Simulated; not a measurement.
Er67+, 1 electrons, occupied as 1s0.75 2s0.25 (fractional occupations, a model configuration). Calculated with a radial shooting solver on a logarithmic mesh with Libxc functionals: scalar-relativistic Kohn-Sham, LDA (Slater exchange, Perdew-Zunger correlation), spin-unpolarised, spherical densities, point nucleus; without spin polarisation the odd electron is poorly described.

Radial electron density D(r) = 4 pi r^2 rho(r):

r (bohr),D(r) (e/bohr)
0.0008095,1.304
0.000891,1.523
0.000973,1.755
0.001071,2.046
0.001179,2.382
0.001298,2.768
0.001417,3.173
0.00156,3.676
0.001717,4.250
0.00189,4.904
0.002064,5.579
0.002272,6.406
0.002501,7.334
0.002753,8.371
0.003006,9.420
0.003309,10.68
0.003642,12.05
0.004009,13.54
0.004378,14.99
0.004819,16.67
0.005305,18.43
0.005839,20.23
0.006428,22.04
0.007019,23.67
0.007726,25.37
0.008505,26.92
0.009362,28.26
0.01022,29.24
0.01125,29.96
0.01239,30.26
0.01363,30.07
0.01489,29.45
0.01639,28.26
0.01804,26.55
0.01986,24.39
0.02169,22.07
0.02387,19.31
0.02628,16.43
0.02892,13.62
0.03158,11.22
0.03477,8.940
0.03827,7.090
0.04212,5.714
0.04637,4.795
0.05063,4.289
0.05574,4.000
0.06135,3.858
0.06753,3.737
0.07375,3.563
0.08118,3.257
0.08936,2.825
0.09836,2.304
0.1074,1.798
0.1182,1.276
0.1301,0.8345
0.1433,0.4990
0.1564,0.2860
0.1722,0.1409
0.1895,0.06186
0.2086,0.02396
0.2278,0.008907
0.2508,0.002621
0.2761,0.0006547

D(r) has 1 maximum, at r = 0.0126 bohr.

Cost: the run behind this took 0.04 s of wall time on one thread (processor not recorded).
